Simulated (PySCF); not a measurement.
Order these species by their calculated properties.

Each SMILES stands for a single optimised conformer of the isolated species, non-relativistic unless stated; the electronic structure was computed with PySCF and density fitting.

The conformers computed, where there is a choice (atom-mapped SMILES and torsion angles):
- `[CH3:1][O:2][CH2:3][S:4][C@:5]12[CH2:6][C@H:7]1[CH2:8]2`: C1–O2–C3–S4 -70°, O2–C3–S4–C5 -62°, C3–S4–C5–C6 82°
- `[O:1]=[CH:2][c:3]1[cH:4][p:5][cH:6][cH:7][p:8]1`: O1–C2–C3–C4 0°
- `[O:1]=[C:2]([Cl:3])[c:4]1[cH:5][cH:6][c:7]([SiH3:8])[s:9]1`: O1–C2–C4–C5 180°
- `[CH3:1][Si@:2]([F:3])([Cl:4])[CH2:5][Cl:6]`: C1–Si2–C5–Cl6 56°
- `[N:1]#[C:2][CH2:3][C@:4]1([F:5])[CH:6]=[CH:7][SiH2:8]1`: C2–C3–C4–F5 -179°
- `[CH2:1]=[C:2]([CH3:3])[C@@:4]([CH3:5])([CH2:6][CH3:7])[GeH2:8][NH:9][SiH3:10]`: C1–C2–C4–C5 -155°, C2–C4–C6–C7 -66°, C2–C4–Ge8–N9 171°, C4–Ge8–N9–Si10 82°
- `[CH3:1][O+:2]1[GaH2-:3][O+:4]([CH2:5][CH:6]([F:7])[F:8])[Ga@@H-:9]1[Br:10]`: Ga3–O4–C5–C6 64°, O4–C5–C6–F7 -175°
- `[NH2:1][CH:2]=[Se:3]`: H–N1–C2–Se3 180°, H–N1–C2–Se3 0°
- `[CH3:1][CH2:2][C:3]1=[CH:4][CH2:5][C:6]=[CH:7][CH2:8]1`: C1–C2–C3–C4 -112°
- `[CH3:1][CH2:2][C@@H:3]([CH3:4])[C@H:5]([CH3:6])[CH:7]([CH3:8])[CH3:9]`: C1–C2–C3–C4 178°, C2–C3–C5–C6 -59°, C3–C5–C7–C8 -50°

The conformers of `CO[SiH2]OCC(=O)O` aren't listed.

Question: Rank by lowest singlet excitation, highest first (TDDFT wB97X-D/def2-SVPD at GFN2-xTB geometries).
A. `C([Si@](Cl)(F)C)Cl`
B. `COCS[C@]12C[C@H]1C2`
C. `O=Cc1cpccp1`
D. `O=C(Cl)c1ccc([SiH3])s1`
E. `CO[SiH2]OCC(=O)O`

Answer: A (6.89 eV), E (6.21 eV), B (5.74 eV), D (4.62 eV), C (3.56 eV).

By how much do the two ends of that ranking differ?

By 3.33 eV, between `C[Si@](F)(Cl)CCl` and `O=Cc1cpccp1`.

Question: Rank by HOMO energy, highest first (wB97X-D/def2-SVPD at GFN2-xTB geometries).
A. `O=Cc1cpccp1`
B. `C[Si@](F)(Cl)CCl`
C. `CO[SiH2]OCC(=O)O`
D. `N#CC[C@]1(F)C=C[SiH2]1`
E. `COCS[C@]12C[C@H]1C2`

Answer: E (-8.45 eV), A (-9.15 eV), C (-9.61 eV), D (-10.13 eV), B (-10.26 eV).

By how much do the two ends of that ranking differ?

By 1.81 eV, between `COCS[C@]12C[C@H]1C2` and `C[Si@](F)(Cl)CCl`.

Question: Rank by lowest triplet excitation (Tamm–Dancoff), highest first (TDA wB97X-D/def2-SVPD at GFN2-xTB geometries).
A. `C(S[C@]12[C@@H](C2)C1)OC`
B. `N#CC[C@]1(F)C=C[SiH2]1`
C. `C[Si@](F)(Cl)CCl`
D. `O=C(Cl)C1=CC=C([SiH3])S1`
E. `O=Cc1cpccp1`
F. `OC(CO[SiH2]OC)=O`

Answer: C (6.24 eV), F (5.73 eV), A (5.35 eV), B (4.53 eV), D (3.13 eV), E (2.52 eV).

Question: Rank by dipole moment, lowest first (wB97X-D/def2-SVPD at GFN2-xTB geometries).
A. `O=C(Cl)c1ccc([SiH3])s1`
B. `COCS[C@]12C[C@H]1C2`
C. `O=Cc1cpccp1`
D. `N#CC[C@]1(F)C=C[SiH2]1`

Answer: B (1.25 D), D (1.92 D), C (3.45 D), A (4.54 D).

Question: Rank by HOMO–LUMO gap, lowest first (wB97X-D/def2-SVPD at GFN2-xTB geometries).
A. `CO[SiH2]OCC(=O)O`
B. `O=Cc1cpccp1`
C. `C[Si@](F)(Cl)CCl`
D. `COCS[C@]12C[C@H]1C2`
E. `O=C(Cl)c1ccc([SiH3])s1`

Answer: B (7.77 eV), E (8.55 eV), D (10.50 eV), A (11.05 eV), C (11.89 eV).

Question: Rank by smallest rotational constant, lowest first (PBE0-D3(BJ)/def2-SVP).
A. `C[O+]1[GaH2-][O+](CC(F)F)[Ga@@H-]1[Br]`
B. `CC[C@@H](C)[C@H](C)C(C)C`
C. `C=C(C)[C@@](C)(CC)[GeH2][NH][SiH3]`
D. `C#CC(=C)C#N`
E. `NC=[Se]`
F. `CCC1=CC[C]=CC1` [radical]

Answer: A (0.279 GHz), C (0.467 GHz), B (0.923 GHz), F (1.174 GHz), D (1.979 GHz), E (3.789 GHz).

Wall-clock times: TDDFT wB97X-D/def2-SVPD (6 runs, 11 to 18 atoms), 44 s to 2.8 min each; PBE0-D3(BJ)/def2-SVP geometry optimisation (6 runs, 6 to 29 atoms), 9.2 s to 39 min each. They ran on one thread of various Arm Neoverse and Intel Xeon processors (where recorded). The times give a sense of scale, and aren't a controlled comparison. Some hosts were shared, so the times are rough.
